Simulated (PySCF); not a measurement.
Input for PySCF:
```python
from pyscf import gto, scf, mp

mol = gto.Mole()
mol.atom = '''
    C     1.151260   -0.028036    0.093486
    N    -0.034819    0.231135   -0.593676
    C    -1.133800   -0.087866    0.204210
    H     1.298683   -1.117983    0.424343
    H     1.286495    0.552328    1.075359
    H     2.018235    0.223098   -0.534618
    H    -1.191461   -1.183183    0.545005
    H    -2.069329    0.116073   -0.336552
    H    -1.203649    0.487129    1.196021
'''
mol.basis = 'def2-svpd'
mol.charge = -1
mol.spin = 0
mol.verbose = 4
mol.build()

mf = scf.RHF(mol)
mf.kernel()

pt = mp.MP2(mf)
pt.kernel()
print('E(MP2) = %.10f' % pt.e_tot)
```

Q: Predict the SCF-reference HOMO-LUMO gap from MP2/def2-SVPD (PySCF).

A: 8.48 eV. The anion's LUMO lies above zero, so it is unbound: its energy, and with it this gap, is set by the basis and would fall with more diffuse functions.

Q: What SCF-reference HOMO energy does MP2/def2-SVPD give?

A: -1.27 eV

Q: Estimate the SCF-reference Mulliken (on the basis functions themselves) charges in atom order that MP2/def2-SVPD returns for this input.

A: C1 0.27, N2 -1.24, C3 0.27, H4 0.00, H5 0.00, H6 -0.16, H7 0.00, H8 -0.16, H9 0.00

Q: Predict the nuclear repulsion energy from MP2/def2-SVPD.

A: 77.4957 Eh

Q: Estimate the number of basis functions that MP2/def2-SVPD returns for this input.

A: 108
